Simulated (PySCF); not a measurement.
C5H15NSi.
Bonds: C1–C2, C2–C3, C2–C4, C2–Si5, Si5–C6, C6–N7. Hydrogens: H8, H9, H10 on C1; H11, H12, H13 on C3; H14, H15, H16 on C4; H17, H18 on Si5; H19, H20 on C6; H21, H22 on N7.

Computed with PySCF at PBE0/pcSseg-1 and CAM-B3LYP/def2-SVPD, non-relativistic, on one gas-phase PBE0-D3(BJ)/def2-SVP geometry that isn't relaxed in the solvent. The solvent is an IEF-PCM continuum (cavity from Bondi-type radii × 1.2). The model holds no explicit solvent molecules, cavitation or dispersion.

Gas phase at PBE0/pcSseg-1: HOMO -6.78 eV, LUMO 0.99 eV, dipole 1.32 D.

**Question.** What does the continuum do to the energy, the frontier levels and the dipole at PBE0/pcSseg-1 in benzene and chloroform?

**Answer.** 
| solvent | ε | E(solvent) − E(gas) (kcal/mol) | polarisation term (kcal/mol) | distortion of the solute (kcal/mol) | HOMO (eV) | LUMO (eV) | dipole (D) |
| --- | --- | --- | --- | --- | --- | --- | --- |
| benzene | 2.271 | -1.44 | -1.50 | 0.06 | -6.71 | 1.10 | 1.44 |
| chloroform | 4.711 | -2.33 | -2.51 | 0.18 | -6.69 | 1.14 | 1.50 |

The first energy column is the sum of the next two and covers electrostatics alone. From benzene to chloroform the lowering changes by a factor 1.62, Onsager's factor (ε − 1)/(2ε + 1) by 1.55 and ε itself by 2.1.

**Question.** Which radius a makes the point-dipole formula ΔE = −[(ε − 1)/(2ε + 1)]·μ²/a³ give the value in chloroform, with the gas-phase dipole?

**Answer.** μ = 0.521 au and |ΔE| = 0.00372 Eh give a = 1.57 Å; the farthest nucleus lies 3.58 Å from the centroid of the nuclei, so such a sphere wouldn't even hold the nuclei. The formula assumes a rigid point dipole at the centre of a sphere.

**Question.** How do the nuclear quadrupole coupling constants eQVzz/h respond in benzene?

**Answer.** 
| nucleus | Q (barn) | gas (MHz) | solvent (MHz) | η gas | η solvent |
| --- | --- | --- | --- | --- | --- |
| 14N at N7 | 0.02044 | -5.54 | -5.47 | 0.17 | 0.18 |

Gas phase at CAM-B3LYP/def2-SVPD: HOMO -8.29 eV, LUMO 1.17 eV, dipole 1.21 D.

**Question.** What does the continuum do to the energy, the frontier levels and the dipole at CAM-B3LYP/def2-SVPD in benzene?

**Answer.** 
```csv
solvent,ε,E(solvent) − E(gas) (kcal/mol),polarisation term (kcal/mol),distortion of the solute (kcal/mol),HOMO (eV),LUMO (eV),dipole (D)
benzene,2.271,-1.36,-1.43,0.07,-8.20,1.28,1.34
```

**Question.** How does the static polarisability (CAM-B3LYP/def2-SVPD, frozen core, with the continuum's full static response) change?

**Answer.** 
```csv
medium,isotropic (au),principal values (au),⟨r²⟩ of the electrons (bohr²)
gas,98.4,"91.5, 96.5, 107.1",1147.5
benzene,113.0,"105.9, 111.8, 121.3",1147.3
```

The isotropic value in benzene is 1.15 times the gas-phase one; no cavity-field correction is applied. ⟨r²⟩ is taken about the centre of nuclear charge.

Hardware: one thread, Arm Neoverse N1 (aarch64), no GPU (shared host). Cost: 61 s, 1.2 GiB resident at most. This is the whole shielding run at PBE0/pcSseg-1 in chloroform, SCF included.

Shape of the structure used: `[CH3:1][C:2]([CH3:3])([CH3:4])[SiH2:5][CH2:6][NH2:7]`: C1–C2–Si5–C6 -48°, C2–Si5–C6–N7 -55°, H–N7–C6–Si5 179°, H–N7–C6–Si5 -63°.
